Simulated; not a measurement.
Ligand exchange: BH(CH3)2 + Si(CH3)(OH)2(SiH3) → B(CH3)2(OH) + SiH(CH3)(OH)(SiH3)

Gas-phase species: BH(CH3)2, singlet; Si(CH3)(OH)2(SiH3), singlet; B(CH3)2(OH), singlet; SiH(CH3)(OH)(SiH3), singlet. The partners trade H for OH: B–H and Si–OH bonds give way to B–OH and Si–H.

Shapes, held fixed at every level: PBE0-D4/def2-TZVP. Flexible molecules stand in one conformer, not always the lowest. Programs: an electronic-structure code. Electronic energies: no zero-point or thermal term.

(1) Estimate ΔE of this reaction.

Answers

(1) The highest level, CCSD(T)/CBS estimate, gives ΔE = -35.5 kJ/mol; the levels span -43.3 to -30.9. The column of differences is taken from that level and isn't an error. No measured value is set beside it here. The CBS estimate extrapolates MP2 from def2-TZVPP and def2-QZVPP and adds CCSD(T) − MP2 in the triple-zeta set, cores frozen.

```csv
level,kind,ΔE (kJ/mol),less CCSD(T)/CBS estimate
HF/def2-TZVPP,Hartree–Fock,-30.9,+4.6
PBE-D4/def2-TZVPP,GGA,-43.3,-7.8
r2SCAN-D4/def2-TZVPP,meta-GGA,-36.7,-1.2
B3LYP-D4/def2-TZVPP,global hybrid,-36.7,-1.2
PBE0-D4/def2-TZVPP,global hybrid,-40.6,-5.1
wB97X-V/def2-TZVPP,range-separated hybrid,-36.9,-1.4
MP2/def2-TZVPP,perturbation theory,-36.9,-1.4
CCSD(T)/CBS estimate,coupled cluster or CI,-35.5,0.0
```

Cost: 31 timed runs behind this (inputs of 10 to 13 atoms) needed 2.5 s to 3.3 min of wall time each (median 5.5 s), on 2 to 4 threads of AMD EPYC 7R13 (where recorded), plus one NVIDIA H100 GPU for 7 of the runs. Some hosts and some GPUs were shared with other jobs. The program was a development build.
